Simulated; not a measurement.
A set of 12 reactions (ligand exchange), with CCSD(T)/CBS values in kJ/mol:

```
                                                                                      reaction      ΔE
                                 `[CH3][Zn][S][SiH3]` + `N=CO` → `[CH3][Zn][O]C=N` + `[SiH3]S`    63.0
                                              `CBCBr` + `[NH2][AlH2]` → `CB[NH][AlH2]` + `CBr`   -99.0
                  `N[CH]([SiH3])[GeH3]` + `[AlH2][O]CS` → `[AlH2][O]CS[SiH3]` + `N[CH2][GeH3]`   -61.0
                             `[CH3][Ga]([CH3])[BH]Cl` + H₂Se → `[CH3][Ga]([CH3])[SeH]` + `BCl`  -139.5
                       `N[SiH]([SiH3])CCl` + `[AlH2][SeH]` → `[AlH2][Se][SiH3]` + `N[SiH2]CCl`   -69.9
                                                      `C[SiH](N)O` + HCl → `N[SiH](O)Cl` + CH₄  -116.0
`C[Si]1([SiH3])[BH][AlH]1` + `O[CH2][AlH][Cl]` → `[SiH3]O[CH2][AlH][Cl]` + `C[SiH]1[BH][AlH]1`   -43.5
                                                       `CCO[SiH2]P` + PH₃ → `PP` + `CCO[SiH3]`    22.1
                           `O[SiH2][AlH][F]` + `CN[SiH3]` → `C[N]([SiH3])[AlH][F]` + `O[SiH3]`  -112.8
   `[SiH3]C[AsH][SiH3]` + `[NH2][Al]([OH])[SH]` → `[NH2][Al]([SH])[O][SiH3]` + `[SiH3]C[AsH2]`   -85.0
                                    `[CH3][Ga]([NH2])[Cl]` + H₂S → `[NH2][Ga]([SH])[Cl]` + CH₄   -90.6
                                   `B/C=C(/C)F` + `S[CH2][GeH3]` → `BS[CH2][GeH3]` + `C=C(C)F`   -73.9
```

Isolated molecules relaxed with PBE0-D4/def2-TZVP; ΔE leaves out vibrations. CBS: MP2 limit from def2 TZ/QZ plus the TZ coupled-cluster correction, frozen cores. This one scheme is used for every species. DFT in def2-TZVPP. B3LYP here is the variant with VWN-RPA as its local correlation; programs differ in this. For As, Br, Ga, Ge, Se outer-core shells are correlated without core-valence functions, which leaves a few kJ/mol of doubt a bond. Scalar relativity is left out up to krypton. One conformer a species, not always the lowest. Close contacts that the SMILES don't draw, and that count in the energies: Br···B 2.47 Å in `CBCBr`; H···Al 1.95 Å in `CB[NH][AlH2]`; S···Al 2.54 Å in `[AlH2][O]CS`; S···Al 2.50 Å in `[AlH2][O]CS[SiH3]`.

Q: Give the mean, mean absolute and largest difference (level minus CCSD(T)/CBS, kJ/mol) for: r2SCAN-D4, PBE0-D4, B3LYP-D4, ωB97M-V, B2PLYP, r2SCAN, PBE0, HF/def2-TZVPP, MP2/def2-TZVPP, CCSD(T)/def2-TZVPP, HF/def2-QZVPP, MP2/def2-QZVPP, MP2/CBS(def2), CCSD/CBS(def2). (An estimate is asked.)

A: Computed: 
| level | mean | mean absolute | largest |
| --- | --- | --- | --- |
| r2SCAN-D4 | 0.0 | 3.4 | -7.4 |
| PBE0-D4 | 4.5 | 6.8 | 18.2 |
| B3LYP-D4 | -0.5 | 3.1 | 6.4 |
| ωB97M-V | -0.7 | 2.1 | -6.6 |
| B2PLYP | -2.2 | 3.0 | -6.2 |
| r2SCAN | -0.1 | 3.4 | -7.2 |
| PBE0 | 4.5 | 6.7 | 20.2 |
| HF/def2-TZVPP | -7.3 | 9.9 | -29.4 |
| MP2/def2-TZVPP | -3.6 | 3.8 | -13.1 |
| CCSD(T)/def2-TZVPP | -0.3 | 2.3 | -5.3 |
| HF/def2-QZVPP | -7.8 | 10.6 | -32.0 |
| MP2/def2-QZVPP | -3.6 | 4.2 | -11.8 |
| MP2/CBS(def2) | -3.3 | 4.7 | -10.4 |
| CCSD/CBS(def2) | -0.4 | 1.2 | -4.1 |

The largest T1 diagnostic in the set is 0.016, for `[CH3][Zn][O]C=N` (customary mark 0.02).

CCSD(T)/CBS is a level of theory with its own doubt, and the functionals carry their triple-zeta basis error, so these figures describe this set and don't rank the functionals.

Wall-clock times of runs on species here (2 to 14 atoms): PBE0-D4/def2-TZVPP single point (47 runs), 0.2 to 6 s each on 2 to 4 threads; r2SCAN-D4/def2-TZVPP single point (47 runs), 0.45 to 8.5 s each on 2 to 4 threads; CCSD(T)/def2-QZVPP single point (9 runs), 0.95 s to 9.2 min each on 2 threads; wB97M-V/def2-TZVPP single point (47 runs), 0.7 to 21 s each on 2 to 4 threads; PBE0-D4/def2-TZVP relaxation (47 runs), 0.6 s to 3.3 min each on 2 to 4 threads; PBE0-D4/def2-TZVP vibrational analysis (38 runs), 1.5 s to 3.9 min each on 2 to 4 threads. They ran on various AMD EPYC, Arm Neoverse and Intel Xeon processors (where recorded). Some hosts were shared with other jobs. The program was a development build.
